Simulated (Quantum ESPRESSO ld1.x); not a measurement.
The numbers below are computed, except where a source is named.
Cf III, 96 electrons, occupied as [Rn] 5f10. Code: ld1.x of Quantum ESPRESSO 7.5. Model: non-relativistic Kohn-Sham, LDA (Slater exchange, VWN5 correlation), spin-unpolarised, spherical densities, point nucleus; relativity is left out, which matters for an element this heavy.

Radial electron density D(r) = 4 pi r^2 rho(r):

r (bohr),D(r) (e/bohr)
0.001245,10.37
0.001437,13.32
0.001673,17.24
0.001932,21.85
0.00225,27.84
0.002598,34.68
0.003025,43.25
0.003493,52.65
0.004034,63.20
0.004696,75.33
0.005424,87.29
0.006314,99.71
0.007292,110.4
0.008489,119.5
0.009804,125.2
0.01141,127.6
0.01318,126.5
0.01534,123.0
0.01772,119.7
0.02063,119.2
0.02383,124.0
0.02752,135.2
0.03203,152.4
0.037,169.4
0.04307,181.9
0.04974,184.0
0.0579,176.1
0.06687,165.0
0.07785,159.3
0.08991,164.8
0.1047,176.9
0.1209,181.8
0.1396,170.6
0.1625,145.9
0.1877,127.0
0.2185,125.7
0.2523,135.7
0.2938,136.1
0.3393,114.8
0.395,79.79
0.4561,54.80
0.531,46.71
0.6133,48.36
0.7139,46.82
0.8245,38.64
0.9522,28.23
1.109,19.72
1.28,14.86
1.49,11.43
1.721,8.453
2.004,5.416
2.314,3.039
2.694,1.367
3.111,0.5253
3.622,0.1511
4.183,0.03612
4.87,0.005924
5.624,0.0007808

D(r) has 5 maxima, at r = 0.0116, 0.0478, 0.118, 0.273, 0.643 bohr, and minima at 0.0195, 0.0779, 0.203, 0.535 bohr, inside which lie 1.90, 11.41, 31.12, 62.20 electrons.

Cost: the calculation behind this took 0.64 s (wall time) on one thread (processor not recorded).
